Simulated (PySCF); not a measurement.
What settings do to a single point of [Nd(S2)2]−

The sound run of [Nd(S2)2]− (singlet in the valence; each metal's 4f electrons, 3 of them, lie in its core potential, out of spins and levels) uses PySCF 2.14.0, RKS BP86, Nd lcecp-1-SVP with ECP49, S def2-SVP; non-relativistic Hamiltonian with scalar-relativistic core potentials where named; density fitting; no spin-orbit coupling, grid (50, 194), threshold 1e-8 Eh and 55 cycles, at the relaxed geometry:

```xyz
5

Nd    0.0000    0.0000    0.0000
S     0.7762    0.7762    2.4480
S    -0.7762   -0.7762    2.4480
S     0.7762   -0.7762   -2.4480
S    -0.7762    0.7762   -2.4480
```

There Nd1 has a Mulliken charge of 0.54 e and the dipole about the centre of mass is 0.00 D. Each run below changes one thing and starts from free metal ions and neutral atoms unless it says otherwise; with 55 cycles, smearing, a level shift and second-order steps follow where DIIS fails, and their cycles count. Energy shifts count from the sound run. On f atoms grids over 110 angular points are at least (60, 302).

| change | outcome | cycles | energy shift (eV) | largest force component (eV/Å) | charge on Nd1 (e) | dipole about the centre of mass (D) |
| --- | --- | --- | --- | --- | --- | --- |
| all coordinates × 1.05 | converged | 12 | 0.35 | 0.82 | 0.59 | 0.00 |
| S3 put 0.5 Å from Nd1, limit 74 cycles | converged | 19 | 1494.81 | 7408.28 | 1.86 | 1.07 |
| threshold 0.0001 | converged | 8 | 0.0004 | 0.00 | 0.53 | 0.00 |

Q: How does the run with this change end: grid (10, 14)?

A: outcome converged, cycles 11, energy shift (eV) 6.35, largest force component (eV/Å) 1.04, charge on Nd1 (e) 0.77, dipole about the centre of mass (D) 0.00.

Unsound on purpose, so not properties of the compound: grid (10, 14); S3 put 0.5 Å from Nd1, limit 74 cycles.

Forces carry noise of the integration grid, about 0.01 to 0.03 eV/Å.

An lcecp potential fixes the number of 4f electrons, so in runs with it no electron can move into or out of that shell.

Time and hardware: 6 timed runs behind this (inputs of 5 atoms) needed 13 s to 2.2 min of wall time each (median 26 s), on 2 threads of Intel Xeon at 2.5 GHz (Skylake/Cascade Lake). The hosts were shared, so the times are rough.
